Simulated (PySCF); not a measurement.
Some computed properties have been withheld. Give your best values.

Species: C₇H₇NO₂.
Numbering: `[CH3:1][O:2][C:3](=[O:4])[c:5]1[cH:6][cH:7][cH:8][n:9][cH:10]1` (hydrogens: H11, H12, H13 on C1; H14 on C6; H15 on C7; H16 on C8; H17 on C10)

Conformer (atom-mapped SMILES and torsion angles): `[CH3:1][O:2][C:3](=[O:4])[c:5]1[cH:6][cH:7][cH:8][n:9][cH:10]1`: C1–O2–C3–O4 0°, O2–C3–C5–C6 -178°.

```tsv
property	level	value
rotational constants A, B, C	PBE0-D3(BJ)/def2-SVP	3.579, 0.857, 0.695 GHz
dipole moment	PBE0/def2-SVPD	0.35 D
HOMO energy	PBE0/def2-SVPD	-7.64 eV
LUMO energy	PBE0/def2-SVPD	-1.77 eV
lowest singlet excitation	TDDFT PBE0/def2-SVPD	?
lowest triplet excitation (Tamm–Dancoff)	TDA PBE0/def2-SVPD	?
static isotropic polarisability	PBE0/def2-SVPD	?
vertical ionisation energy	ΔSCF PBE0/def2-SVPD	9.52 eV
electronic spatial extent ⟨r²⟩ about the centre of nuclear charge	PBE0/def2-SVPD	1578 bohr²
13C chemical shifts (computed TMS as zero) by class	GIAO PBE0/pcSseg-1	?
1H chemical shifts (computed TMS as zero) by class	GIAO PBE0/pcSseg-1	9.39 (H17), 8.91 (H16), 8.57 (H14), 7.37 (H15), 3.91 (H11/H12/H13) ppm
isotropic shieldings of nuclei other than C and H, by class	GIAO PBE0/pcSseg-1	-95 (N9), -84 (O4), 157 (O2) ppm
```

The electronic properties come from PySCF, for the isolated species, density fitting. One conformer (not necessarily the lowest) at the PBE0-D3(BJ)/def2-SVP geometry, without solvent or vibrations. NMR classes are plain means over equivalent atoms (diastereotopic ones count apart unless rotation or inversion swaps them), as if these changed places fast; in this geometry the members of some classes differ.

What are the 13C chemical shifts (computed TMS as zero) by class?

169.8 (C3), 159.6 (C8), 157.3 (C10), 143.9 (C6), 128.4 (C5), 127.9 (C7), 52.3 (C1) ppm.

The static isotropic polarisability?

95.0 au.

The lowest singlet excitation?

4.34 eV (286 nm, f = 0.001).

The lowest triplet excitation (Tamm–Dancoff)?

3.89 eV.

The largest Löwdin shares of the LUMO are 0.17 on C8, 0.14 on C5, 0.13 on C6 and 0.13 on C3. The rotational constants make it an asymmetric top with κ = (2B − A − C)/(A − C) = -0.89, nearer the prolate limit (−1). With B = h/(8π²I), that is 505.379 GHz u Å² over I, the principal moments of inertia are 141.2, 589.7 and 727.6 u Å² (most abundant isotopes). The principal polarisabilities are 57.0, 96.5 and 131.5 au; their mean is the isotropic value. In atomic units the dipole is 0.14 e·bohr (1 au = 2.5417 D).

For the TDDFT job (PBE0/def2-SVPD), hardware: an Arm Neoverse V1 with one thread, no GPU (shared host). Cost: 7.1 min of wall time.
